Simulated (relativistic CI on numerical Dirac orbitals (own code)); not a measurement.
**Forbidden lines of No⁴⁶⁺**

These numbers are calculated, not measured: Dirac-Coulomb-Breit CI, orbitals from a KLI potential per configuration, a model potential for QED, unscaled Slater integrals (own radial code, finite nucleus).

Configurations in the expansion (outside the closed core [Ar] 3d10): 4s²4p⁶4d¹⁰4f¹⁰, 4s²4p⁶4d⁹4f¹¹, 4s²4p⁶4d¹⁰4f⁹5s, 4s²4p⁶4d⁸4f¹², 4s²4p⁵4d¹⁰4f¹¹, 4s²4p⁶4d¹⁰4f⁸5s², 4s²4p⁴4d¹⁰4f¹², 4s4p⁶4d¹⁰4f¹¹, 4s²4p⁵4d⁹4f¹², 4p⁶4d¹⁰4f¹², 4s4p⁶4d⁹4f¹². Levels of other configurations are missing.

```
λ vac (Å)                   Lower                    Upper  Type   A (s⁻¹)  E lower (cm⁻¹)  E upper (cm⁻¹)
   383.98  4s²4p⁶4d¹⁰4f¹⁰ ⁵I8 [1]  4s²4p⁶4d¹⁰4f¹⁰ ³I7 [19]    M1  1.38e+04               0          260430
   403.46  4s²4p⁶4d¹⁰4f¹⁰ ³G5 [2]  4s²4p⁶4d¹⁰4f¹⁰ ³H4 [26]    M1  7.08e+03           56045          303899
   415.20  4s²4p⁶4d¹⁰4f¹⁰ ⁵I8 [1]  4s²4p⁶4d¹⁰4f¹⁰ ³L9 [16]    M1  1.50e+04               0          240847
   423.06  4s²4p⁶4d¹⁰4f¹⁰ ³G5 [2]  4s²4p⁶4d¹⁰4f¹⁰ ³G5 [24]    M1  3.11e+04           56045          292416
   433.45  4s²4p⁶4d¹⁰4f¹⁰ ³G5 [2]  4s²4p⁶4d¹⁰4f¹⁰ ¹I6 [23]    M1  5.53e+03           56045          286750
   466.19  4s²4p⁶4d¹⁰4f¹⁰ ³G5 [2]  4s²4p⁶4d¹⁰4f¹⁰ ⁵D4 [22]    M1  1.76e+03           56045          270549
   472.59  4s²4p⁶4d¹⁰4f¹⁰ ³H6 [4]  4s²4p⁶4d¹⁰4f¹⁰ ³H6 [27]    M1  6.08e+04           93855          305456
   485.29  4s²4p⁶4d¹⁰4f¹⁰ ³D2 [3]  4s²4p⁶4d¹⁰4f¹⁰ ³F3 [21]    M1  7.50e+03           64330          270393
   491.19  4s²4p⁶4d¹⁰4f¹⁰ ⁵I8 [1]   4s²4p⁶4d¹⁰4f¹⁰ ⁵I8 [9]    M1  1.15e+05               0          203588
   499.48  4s²4p⁶4d¹⁰4f¹⁰ ³G5 [2]  4s²4p⁶4d¹⁰4f¹⁰ ⁵G5 [18]    M1  3.74e+03           56045          256252
   503.62  4s²4p⁶4d¹⁰4f¹⁰ ³H6 [4]  4s²4p⁶4d¹⁰4f¹⁰ ³G5 [24]    M1  2.43e+03           93855          292416
   510.83  4s²4p⁶4d¹⁰4f¹⁰ ³F4 [5]  4s²4p⁶4d¹⁰4f¹⁰ ³H4 [26]    M1  2.55e+03          108139          303899
   518.42  4s²4p⁶4d¹⁰4f¹⁰ ³H6 [4]  4s²4p⁶4d¹⁰4f¹⁰ ¹I6 [23]    M1  1.13e+04           93855          286750
   523.53  4s²4p⁶4d¹⁰4f¹⁰ ³F4 [5]  4s²4p⁶4d¹⁰4f¹⁰ ⁵D3 [25]    M1  1.40e+04          108139          299150
   531.70  4s²4p⁶4d¹⁰4f¹⁰ ³F4 [6]  4s²4p⁶4d¹⁰4f¹⁰ ³H4 [26]    M1  2.87e+04          115821          303899
   542.66  4s²4p⁶4d¹⁰4f¹⁰ ³F4 [5]  4s²4p⁶4d¹⁰4f¹⁰ ³G5 [24]    M1  8.94e+03          108139          292416
   545.47  4s²4p⁶4d¹⁰4f¹⁰ ³F4 [6]  4s²4p⁶4d¹⁰4f¹⁰ ⁵D3 [25]    M1  6.26e+04          115821          299150
   566.27  4s²4p⁶4d¹⁰4f¹⁰ ³F4 [6]  4s²4p⁶4d¹⁰4f¹⁰ ³G5 [24]    M1  5.79e+03          115821          292416
   568.08  4s²4p⁶4d¹⁰4f¹⁰ ³D2 [3]  4s²4p⁶4d¹⁰4f¹⁰ ⁵S2 [15]    M1  9.45e+04           64330          240361
   569.44  4s²4p⁶4d¹⁰4f¹⁰ ³G5 [2]  4s²4p⁶4d¹⁰4f¹⁰ ⁵G6 [12]    M1  3.20e+04           56045          231658
   576.61  4s²4p⁶4d¹⁰4f¹⁰ ³D2 [3]  4s²4p⁶4d¹⁰4f¹⁰ ³D1 [14]    M1  1.17e+05           64330          237758
   578.27  4s²4p⁶4d¹⁰4f¹⁰ ³D2 [3]  4s²4p⁶4d¹⁰4f¹⁰ ⁵F3 [13]    M1  5.86e+04           64330          237258
   585.10  4s²4p⁶4d¹⁰4f¹⁰ ⁵I8 [1]   4s²4p⁶4d¹⁰4f¹⁰ ⁵I7 [8]    M1  1.72e+05               0          170911
   586.42  4s²4p⁶4d¹⁰4f¹⁰ ³G5 [2]  4s²4p⁶4d¹⁰4f¹⁰ ³G4 [11]    M1  1.37e+05           56045          226571
   597.44  4s²4p⁶4d¹⁰4f¹⁰ ³G5 [2]  4s²4p⁶4d¹⁰4f¹⁰ ⁵F5 [10]    M1  6.50e+04           56045          223424
   600.33  4s²4p⁶4d¹⁰4f¹⁰ ³H6 [4]  4s²4p⁶4d¹⁰4f¹⁰ ³I7 [19]    M1  6.51e+03           93855          260430
   615.73  4s²4p⁶4d¹⁰4f¹⁰ ³F4 [5]  4s²4p⁶4d¹⁰4f¹⁰ ⁵D4 [22]    M1  6.34e+03          108139          270549
   615.77  4s²4p⁶4d¹⁰4f¹⁰ ³H6 [4]  4s²4p⁶4d¹⁰4f¹⁰ ⁵G5 [18]    M1  7.13e+04           93855          256252
   616.32  4s²4p⁶4d¹⁰4f¹⁰ ³F4 [5]  4s²4p⁶4d¹⁰4f¹⁰ ³F3 [21]    M1  8.12e+04          108139          270393
   646.30  4s²4p⁶4d¹⁰4f¹⁰ ³F4 [6]  4s²4p⁶4d¹⁰4f¹⁰ ⁵D4 [22]    M1  6.28e+04          115821          270549
   646.95  4s²4p⁶4d¹⁰4f¹⁰ ³F4 [6]  4s²4p⁶4d¹⁰4f¹⁰ ³F3 [21]    M1  3.01e+04          115821          270393
   675.16  4s²4p⁶4d¹⁰4f¹⁰ ³F4 [5]  4s²4p⁶4d¹⁰4f¹⁰ ⁵G5 [18]    M1  2.05e+04          108139          256252
   681.52  4s²4p⁶4d¹⁰4f¹⁰ ¹D2 [7]  4s²4p⁶4d¹⁰4f¹⁰ ¹D2 [28]    M1  1.48e+04          159202          305933
   712.09  4s²4p⁶4d¹⁰4f¹⁰ ³F4 [6]  4s²4p⁶4d¹⁰4f¹⁰ ⁵G5 [18]    M1  1.21e+04          115821          256252
   714.55  4s²4p⁶4d¹⁰4f¹⁰ ¹D2 [7]  4s²4p⁶4d¹⁰4f¹⁰ ⁵D3 [25]    M1  2.17e+04          159202          299150
   725.67  4s²4p⁶4d¹⁰4f¹⁰ ³H6 [4]  4s²4p⁶4d¹⁰4f¹⁰ ⁵G6 [12]    M1  1.85e+04           93855          231658
   771.79  4s²4p⁶4d¹⁰4f¹⁰ ³H6 [4]  4s²4p⁶4d¹⁰4f¹⁰ ⁵F5 [10]    M1  3.09e+04           93855          223424
   774.48  4s²4p⁶4d¹⁰4f¹⁰ ³F4 [5]  4s²4p⁶4d¹⁰4f¹⁰ ⁵F3 [13]    M1  2.65e+04          108139          237258
   844.37  4s²4p⁶4d¹⁰4f¹⁰ ³F4 [5]  4s²4p⁶4d¹⁰4f¹⁰ ³G4 [11]    M1  8.17e+03          108139          226571
   863.27  4s²4p⁶4d¹⁰4f¹⁰ ⁵I7 [8]  4s²4p⁶4d¹⁰4f¹⁰ ¹I6 [23]    M1  2.38e+03          170911          286750
   867.41  4s²4p⁶4d¹⁰4f¹⁰ ³F4 [5]  4s²4p⁶4d¹⁰4f¹⁰ ⁵F5 [10]    M1  6.62e+03          108139          223424
   902.94  4s²4p⁶4d¹⁰4f¹⁰ ³F4 [6]  4s²4p⁶4d¹⁰4f¹⁰ ³G4 [11]    M1  3.03e+03          115821          226571
   929.34  4s²4p⁶4d¹⁰4f¹⁰ ³F4 [6]  4s²4p⁶4d¹⁰4f¹⁰ ⁵F5 [10]    M1  2.80e+03          115821          223424
   1117.1  4s²4p⁶4d¹⁰4f¹⁰ ⁵I7 [8]  4s²4p⁶4d¹⁰4f¹⁰ ³I7 [19]    M1  2.00e+03          170911          260430
   1646.2  4s²4p⁶4d¹⁰4f¹⁰ ⁵I7 [8]  4s²4p⁶4d¹⁰4f¹⁰ ⁵G6 [12]    M1  3.72e+03          170911          231658
```

Terms are leading LS components. Brackets give the number of a level in order of energy, since labels repeat. The list gives strong lines, with weight on those to low levels, among the lowest 200 of 2989 levels, so that lines to higher ones, which can be the strongest, are missing. Levels whose partners in the same complex of configurations lie outside the list can be far off, and so can their lines. Rates are taken at the computed energies, electric ones in the length gauge.

At this charge energies of transitions that change n are usually good to better than 1 %, and those within a shell (Δn = 0) to a few per cent.

LS names give the leading component of a level, which can be under half, so a name can repeat, a term be missing and a line seem to break the LS rules.

Run time: the calculation behind this needed 2.5 s of wall time on one thread (processor not recorded).
